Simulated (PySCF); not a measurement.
These compounds are isomers of formula C7H12F2.

A. SMILES C[C@@H]1C[C@H](F)CC[C@H]1F
B. 1,1-difluorotetramethylcyclopropane
C. `C[C@@]1(F)CCC[C@H](F)C1`

Spectrum 1. $^{1}$H NMR (400 MHz, computed): δ 1.21 (s, 12H). $^{13}$C{$^{1}$H} NMR (computed): δ 124.2 (C), 28.0 (C), 18.1 (CH3).

Spectrum 2. $^{1}$H NMR (400 MHz, computed): δ 4.67 (m, 1H), 4.09 (m, 1H), 2.19 (m, 1H), 2.19 (m, 1H), 2.11 (m, 1H), 1.51 (m, 1H), 1.49 (m, 1H), 1.45 (m, 1H), 1.18 (m, 1H), 1.17 (d, 3H). $^{13}$C{$^{1}$H} NMR (computed): δ 99.0 (CH), 93.9 (CH), 42.5 (CH2), 39.8 (CH), 34.4 (CH2), 33.4 (CH2), 20.3 (CH3).

Spectrum 3. $^{1}$H NMR (400 MHz, computed): δ 4.54 (m, 1H), 2.40 (m, 1H), 2.16 (m, 1H), 1.92 (m, 1H), 1.79 (m, 1H), 1.78 (m, 1H), 1.65 (m, 1H), 1.41 (m, 1H), 1.35 (m, 3H), 1.10 (m, 1H). $^{13}$C{$^{1}$H} NMR (computed): δ 96.3 (C), 93.2 (CH), 48.6 (CH2), 40.4 (CH2), 36.5 (CH2), 26.5 (CH3), 23.3 (CH2).

Gas phase, single conformer, rapidly exchanging positions averaged, no relativistic terms. GIAO PBE0/pcSseg-1 shieldings; geometry: GFN2-xTB; PySCF.

References, each an isolated molecule treated in the same way: $^{1}$H (31.72 ppm) and $^{13}$C (186.93 ppm) vs TMS. Splittings of carbon signals by F and P are missing where no couplings were computed. Where no couplings were computed, multiplicities follow the n + 1 count of equivalent neighbours, and m marks all less simple cases (inequivalent or close neighbours, rings, F or P nearby). Shifts are as computed. Against solution values, carbons near 30 ppm lie about +3 ppm off and those near 130 ppm about +5 ppm. Of 1309 compounds with measured shifts, 239 miss one by over three times the rms of a fit or turn the order of signals round; such compounds aren't used in these exercises.

Q: Which spectrum belongs to which compound?

A: 1–B, 2–A, 3–C.

- Spectrum 1 (B): 3 $^{13}$C signals; δC 124.2 is a three-membered-ring carbon; δC 28.0 is a three-membered-ring carbon.
- Spectrum 2 (A): 7 $^{13}$C signals; δC 99.0 is an sp3 CH bonded to F; δC 93.9 is an sp3 CH bonded to F.
- Spectrum 3 (C): 7 $^{13}$C signals; δC 96.3 is a fully substituted sp3 carbon bonded to F; δC 93.2 is an sp3 CH bonded to F.

Timing: 3 timed runs behind this (PBE0/pcSseg-1 NMR shielding; inputs of 21 atoms) took 39 to 43 s of wall time each, on one thread of Arm Neoverse V1 or Arm Neoverse V2 (where recorded). Some hosts were shared with other jobs, which can slow a run.
